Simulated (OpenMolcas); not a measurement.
Mn4+ with 6 ligands (hydrogen cyanide (N-bound)) in octahedral coordination (Oh) at 1.91 Å. Ligand basis ANO-RCC-VDZP.
```
Mn    0.0000    0.0000    0.0000
N     1.9100    0.0000    0.0000
C     3.0600    0.0000    0.0000
H     4.1300    0.0000    0.0000
N     0.0000    1.9100    0.0000
C     0.0000    3.0600    0.0000
H     0.0000    4.1300    0.0000
N    -1.9100    0.0000    0.0000
C    -3.0600    0.0000    0.0000
H    -4.1300    0.0000    0.0000
N     0.0000   -1.9100    0.0000
C     0.0000   -3.0600    0.0000
H     0.0000   -4.1300    0.0000
N     0.0000    0.0000    1.9100
C     0.0000    0.0000    3.0600
H     0.0000    0.0000    4.1300
N     0.0000    0.0000   -1.9100
C     0.0000    0.0000   -3.0600
H     0.0000    0.0000   -4.1300
```

* Program: OpenMolcas 26.06
* Method: SS-CASPT2, IPEA 0.25 Eh, imaginary shift 0.1 Eh (closed shells correlated: 3s 3p and the ligand valence shells)
* Basis: ANO-RCC-VDZP [5s4p2d1f]
* Scalar Hamiltonian: DKH2, point nucleus
* Active space: 3 electrons in 5 orbitals (3d)
* State averaging: 2S+1 = 4 even, 10 roots; 2S+1 = 2 even, 40 roots
* Spin-orbit coupling: state interaction with AMFI integrals over the reference wave functions

(1) What is the spin-free ground state (labels of O, the rotations of Oh)?

(2) Where is the first state of the same spin?

(3) What are the lowest two levels with spin-orbit coupling?

(4) What is χT at 300 K, and how does it compare with the textbook value?

Results:

(1) 4A2, 1-fold in its orbital part; it has the highest spin that d3 allows.

(2) 4T2 at 30600 cm-1 above the ground state.

(3) A 4-fold level Γ8, then a 4-fold level Γ8 13370 cm-1 above it. Their leading multiplicities are 4 (100 %) and 2 (100 %).

(4) The lowest level has 2S+1 = 4, for which the spin-only value is χT = S(S+1) / 2 = 1.875 cm3 K/mol (g = 2). The computed 1.846 at 300 K differs by -0.029, through orbital momentum, spin-orbit coupling and any other state in reach.

Roots that are degenerate in the reference are averaged as groups; the widest CASPT2 spread within a group is 1500 cm-1 (the 3-fold group of multiplicity 2 near 72000 cm-1 above the lowest state of its run). Shifts and gaps below about the spread of the groups concerned are not significant. Over all roots computed the reference weight is 0.55 to 0.56; a low but even weight reflects the number of correlated electrons. The least metal-like active orbital is 79 % on the metal (Löwdin) and no ligand orbital is active, so the numbers are rough. Ligand-to-metal charge-transfer states are missing. With no ligand orbital active B as a rule stays too high, so bands that hang on it stand too high and its fall with covalency is understated. With one d shell and no ligand orbital active, 10Dq can be off by a tenth or more. No π* orbital is active, which lowers the field, and the bond length is a model value, so 10Dq can be off either way by tens of per cent, and charge-transfer states below the high d-d states are missing. No measured value stands beside these numbers; the geometry was imposed, not optimised, and the real ion may take another.

Timing: the OpenMolcas run behind this (19 atoms in its input) took 12 min on one thread of Arm Neoverse V2. The command was `OMP_NUM_THREADS=1 MOLCAS_MEM=2457 MOLCAS_PROJECT=a pymolcas a.inp > a.log`. The host was shared, so the time is rough.
